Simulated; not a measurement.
Exchange energies: the exact (Fock) value of the Kohn-Sham orbitals and density-functional approximations, in hartree. Species: Te6+ [Kr] 4d10; No61+ [Kr] 4d5. All-electron calculation, non-relativistic Kohn-Sham, PBE, spin-polarised, spherical densities, point nucleus. Program: a radial shooting solver on a logarithmic mesh with Libxc functionals. Every spin shell is full or empty, so the densities are truly spherical. Functionals are evaluated on that one density, not self-consistently.

functional,Te6+,No61+
exact,-166.979,-368.932
LDA,-158.82,-352.51
revPBE,-166.40,-368.09
RPBE,-166.49,-368.25
EV93,-166.41,-367.95
revTPSS,-165.36,-365.52
SCAN,-167.19,-369.09
r2SCAN,-166.75,-368.23
MVS,-167.08,-368.87

Run times: of two timed runs behind this, the shorter needed 0.2 s of wall time and the longer 0.23 s, on one thread (processor not recorded).
